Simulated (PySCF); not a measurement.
Dipole moment (D) of eight boron compounds: PBE beside M06-2X, computed with PySCF for isolated molecules in the bases named; differences from unrounded values. The eight are the first of their class met in an unordered collection, after screening for sound electronic states; none was chosen by its value, except that the dipole had to exceed 0.05 D. Each molecule has one DFT geometry for both levels.

```csv
molecule,basis,M06-2X
"C4H8BN, SMILES CB1C=N[C@H]1C",def2-TZVP,1.40
"C2BFN2O2, SMILES O=C=NB(F)N=C=O",def2-TZVP,0.27
"C₃H₅BFN, SMILES NB1C=C[C@@H]1F",def2-TZVP,2.31
"C₄H₈BN, SMILES CC1=CCB1N",def2-TZVP,1.51
"C₂H₆BFO₂, SMILES COB(O)CF",def2-TZVP,1.02
"C4H7BN2, SMILES CB1C=NCN=C1",def2-TZVP,1.63
"C3H7BO2, SMILES [C@@H]1(OCB1O)C",def2-TZVP,2.59
"B(Cl)(H)(iPr) (C3H8BCl), SMILES CC(C)BCl",def2-TZVP,1.36
```

### Question
Estimate the PBE values and say how PBE differs from M06-2X over the set. (Estimate from the structure and the level; the computed values follow.)

### Answer

| molecule | PBE | difference |
|---|---|---|
| C4H8BN, SMILES CB1C=N[C@H]1C | 1.17 | -0.23 |
| C2BFN2O2, SMILES O=C=NB(F)N=C=O | 0.22 | -0.05 |
| C₃H₅BFN, SMILES NB1C=C[C@@H]1F | 2.23 | -0.08 |
| C₄H₈BN, SMILES CC1=CCB1N | 1.66 | 0.15 |
| C₂H₆BFO₂, SMILES COB(O)CF | 0.91 | -0.10 |
| C4H7BN2, SMILES CB1C=NCN=C1 | 1.21 | -0.42 |
| C3H7BO2, SMILES [C@@H]1(OCB1O)C | 2.45 | -0.13 |
| B(Cl)(H)(iPr) (C3H8BCl), SMILES CC(C)BCl | 1.22 | -0.14 |
PBE lies below M06-2X in 7 and above it in 1 of the eight; the mean signed difference is -0.12 and the largest -0.42 D.
